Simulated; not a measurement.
The same path of CH6OSi + FH + H2O (14 atoms, charge 0, multiplicity 1) was run twice with different band settings. Lost on the way: Si1–H2, H7–F8, H9–O10. Made: Si1–F8, H2–H9, H7–O10.

Level of theory: RKS PBE0-D4/6-31G*.

Relaxed end points:

```xyz
14
Properties=species:S:1:pos:R:3
Si -0.347 0.459 0.133
H 0.918 -0.329 -0.027
O -0.984 0.710 -1.388
C -0.256 1.469 -2.323
H -0.068 1.770 0.774
H -1.395 -0.341 0.811
H 0.623 -1.011 2.497
F 0.564 -0.060 2.607
H 0.917 -2.406 1.003
O 0.580 -2.535 1.902
H -0.034 2.479 -1.948
H -0.857 1.567 -3.233
H 0.696 0.985 -2.590
H -0.355 -2.756 1.782
```

```xyz
14
Properties=species:S:1:pos:R:3
Si -1.225 1.230 0.794
H -0.511 -2.938 -0.652
O -0.968 0.647 -0.707
C 0.258 0.798 -1.414
H -0.679 2.605 0.935
H -2.674 1.122 1.059
H 1.060 -0.737 1.395
F -0.468 0.332 1.919
H -0.035 -2.419 -0.411
O 1.773 -1.104 0.852
H 0.648 1.820 -1.312
H 0.056 0.604 -2.470
H 1.001 0.087 -1.041
H 1.764 -2.048 1.054
```

Common settings: movable images 5; climbing image yes; spring 5.0 eV/Å²; optimiser quadratic models (default); force threshold 0.03 eV/Å; iteration limit 60; end points relaxed.

| run | start path |
| --- | --- |
| 1 | through a guess of the saddle point |
| 2 | straight line |

(1) What does each run give, and how far can it be trusted?

Results:

(1) Run 1: converged after 29 iterations, highest image 0.864 eV above the first end. Neighbouring images differ by up to 1.7 eV, so the band resolves the path poorly. A vibrational analysis at the climbing image gives one clearly imaginary mode, 796i cm⁻¹: a first-order saddle point.
Run 2: converged after 30 iterations, highest image 0.864 eV above the first end. Neighbouring images differ by up to 1.7 eV, so the band resolves the path poorly. Another band between the same ends (5 images) ends at a top of the same energy, where a vibrational analysis finds 1 clearly imaginary mode.
The orbitals stay closed-shell, which can raise the energy where a bond breaks towards radicals; this wasn't checked here.

Wall times: PBE0-D4/6-31G* relaxation (2 runs, 14 atoms), 54 to 72 s each; PBE0-D4/6-31G* vibrational analysis, 2.2 min; PBE0-D4/6-31G* path search (2 runs, 14 atoms), 5.1 to 5.7 min each. They ran on 2 threads of Arm Neoverse V2. Launch command: `dft run input.yaml --threads 2 --pin off --max-ram 3072MiB --backend cpu --events-out ev --progress --plain --runs-dir out`. The times give a sense of scale, and aren't a controlled comparison. The hosts were shared, so the times are rough. The program was a development build.
